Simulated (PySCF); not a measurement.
Computed structure and properties of [Ra(OH)3(NH3)]−

System: [Ra(OH)3(NH3)]− (singlet); start: template (C1). Method: PySCF 2.14.0, RKS PBE0, Ra CRENBL with ECP78, O def2-SVP, H def2-SVP, N def2-SVP; non-relativistic Hamiltonian with scalar-relativistic core potentials where named; density fitting; no spin-orbit coupling.

Input of the relaxation:

```python
mol = gto.M(atom='''
Ra     0.01406    -0.01321     0.01151
O      1.45186     1.42459     1.44931
H      1.97146     1.69679     2.21641
O     -1.42374    -1.45101     1.44931
H     -1.94334    -1.72321     2.21641
O      1.45186    -1.45101    -1.42629
H      1.97146    -2.21811    -1.69849
N     -1.65444     1.65529    -1.65699
H     -2.26764     2.26849    -1.11999
H     -1.11744     2.26849    -2.27019
H     -2.26764     1.11829    -2.27019''',
    basis={'Ra': 'CRENBL', 'O': 'def2-SVP', 'H': 'def2-SVP', 'N': 'def2-SVP'},
    ecp={'Ra': 'CRENBL'},
    charge=-1, spin=0)
mf = dft.RKS(mol, xc='PBE0')
mf.grids.atom_grid = (50, 194)
mf = mf.density_fit()  # fitting sets: Ra AutoAux, O def2-universal-JKFIT, H def2-universal-JKFIT, N def2-universal-JKFIT
mf.conv_tol = 1e-08; mf.max_cycle = 55
mf.kernel(dm0)  # dm0: converged density of the start geometry
# quasi-Newton relaxation in Cartesian coordinates to a largest gradient under 0.00045 Eh/bohr, steps kept in the point group
```

Run from Python with OMP_NUM_THREADS=2; the lines above give its settings. Where DIIS fails, smearing, a level shift and second-order steps follow.
It took 6.2 min on 2 threads of Intel(R) Xeon(R) Platinum 8259CL CPU @ 2.50GHz (Skylake/Cascade Lake), on a shared host, from the converged density of the start.

Course of the relaxation:

```tsv
step	energy above end (eV)	largest force component within the symmetry (eV/Å)
0	0.2731	0.754
1	0.2181	0.547
2	0.1693	0.781
3	0.1526	0.588
4	0.1358	0.192
5	0.1170	0.381
6	0.1071	0.324
7	0.0968	0.381
30	-0.0001	0.017
31	-0.0003	0.020
32	-0.0003	0.023
33	-0.0002	0.018
34	-0.0001	0.015
35	0.0000	0.020
```
(The steps between are left out.)

Relaxed geometry (C1):

```xyz
11

Ra    0.3114   -0.3626    0.4047
O     1.4022    1.6281    1.4451
H     1.8348    2.4059    1.8047
O    -1.7718   -1.2978    1.4242
H    -2.5615   -1.6380    1.8520
O     1.3570   -1.4557   -1.5853
H     1.7529   -1.8464   -2.3676
N    -1.3719    1.3811   -1.3614
H    -1.9373    2.0127   -0.7974
H    -0.8241    1.9449   -2.0080
H    -2.0054    0.8033   -1.9102
```

| contact | Å |
| --- | --- |
| Ra1–O2 (OH) | 2.497 |
| Ra1–O4 (OH) | 2.501 |
| Ra1–O6 (OH) | 2.500 |
| Ra1–N8 (NH3) | 2.999 |

On the finer grid (75, 302):

* HOMO: -1.26 eV
* LUMO: 2.73 eV
* Dipole about the centre of mass: 3.62 D
* Set of Mulliken populations of Ra1 outside the core potential: s 2.10, p 6.36, d 0.93
* D3(BJ) dispersion energy (not in the energies): -0.142 eV

```csv
atom,Mulliken (e),Löwdin (e),spin (e)
Ra1,0.61,0.37,0.00
O2,-0.67,-0.52,0.00
H3,0.10,0.02,0.00
O4,-0.67,-0.52,0.00
H5,0.10,0.02,0.00
O6,-0.67,-0.52,0.00
H7,0.10,0.02,0.00
N8,-0.29,-0.08,0.00
H9,0.13,0.08,0.00
H10,0.13,0.08,0.00
H11,0.13,0.08,0.00
```

No frequency check is given for this geometry.

Taking off one OH (charge -1, singlet; the rest: singlet) in vacuum, both parts rigid, costs 4.07 eV; the small basis without counterpoise inflates it.

Rigid scan of OH along the line from its metal:

```
distance to O2 (Å)  energy (eV)
              2.20        0.530
              2.30        0.205
              2.40        0.047
              2.50        0.000
              2.60        0.035
              2.70        0.121
              2.90        0.375
              3.20        0.816
              3.60        1.353
              4.10        1.888
```

Taking off one NH3 (charge 0, singlet; the rest: singlet) in vacuum, both parts rigid, costs 0.48 eV; the small basis without counterpoise inflates it.

Rigid scan of NH3 along the line from its metal:

distance to N8 (Å), energy (eV) and a bar:
```
     2.70      0.137 ##########
     2.80      0.051 ####
     2.90      0.010 #
     3.00      0.000 
     3.10      0.010 #
     3.20      0.034 ##
     3.40      0.100 #######
     3.70      0.209 ###############
     4.10      0.329 #######################
     4.60      0.424 ##############################
```

One start shape was tried, so this needn't be the lowest isomer.
